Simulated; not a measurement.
Species: the cerium ion Ce12+. Configuration: [Kr] 4d10. Calculated with a radial shooting solver on a logarithmic mesh with Libxc functionals: Dirac Kohn-Sham, BP86, spin-unpolarised, spherical densities, finite nucleus; Fermi nuclear charge, rms radius 4.8771 fm.

Unscreened Slater integrals over Kohn-Sham orbitals (eV). Large and small components are both included. Empty in this configuration: 5s1/2.

| integral | value |
|---|---|
| F0(4d5/2,4d5/2) | 34.016 |
| F2(4d5/2,4d5/2) | 17.442 |
| F4(4d5/2,4d5/2) | 11.728 |
| F0(4d5/2,4d3/2) | 34.207 |
| F2(4d5/2,4d3/2) | 17.527 |
| G2(4d5/2,4d3/2) | 17.500 |
| G4(4d5/2,4d3/2) | 11.768 |
| F0(4d5/2,4p3/2) | 35.117 |
| F2(4d5/2,4p3/2) | 18.135 |
| G1(4d5/2,4p3/2) | 23.006 |
| G3(4d5/2,4p3/2) | 14.468 |
| F0(4d5/2,4p1/2) | 35.728 |
| G3(4d5/2,4p1/2) | 14.579 |
| F0(4d5/2,5s1/2) | 22.680 |
| G2(4d5/2,5s1/2) | 2.8367 |
| F0(4d3/2,4d3/2) | 34.403 |
| F2(4d3/2,4d3/2) | 17.620 |
| F0(4d3/2,4p3/2) | 35.328 |
| F2(4d3/2,4p3/2) | 18.248 |
| G1(4d3/2,4p3/2) | 23.107 |
| G3(4d3/2,4p3/2) | 14.546 |
| F0(4d3/2,4p1/2) | 35.954 |
| G1(4d3/2,4p1/2) | 23.494 |
| F0(4d3/2,5s1/2) | 22.729 |
| G2(4d3/2,5s1/2) | 2.7682 |
| F0(4p3/2,4p3/2) | 36.376 |
| F2(4p3/2,4p3/2) | 19.136 |
| F0(4p3/2,4p1/2) | 37.056 |
| G2(4p3/2,4p1/2) | 19.346 |
| F0(4p3/2,5s1/2) | 22.969 |
| G1(4p3/2,5s1/2) | 2.1421 |
| F0(4p1/2,4p1/2) | 37.792 |
| F0(4p1/2,5s1/2) | 23.124 |
| G1(4p1/2,5s1/2) | 2.0871 |
| F0(5s1/2,5s1/2) | 18.981 |

The calculation behind this took 0.11 s on one thread of Intel Xeon Platinum 8375C. The host was shared with other jobs, which can slow a run.
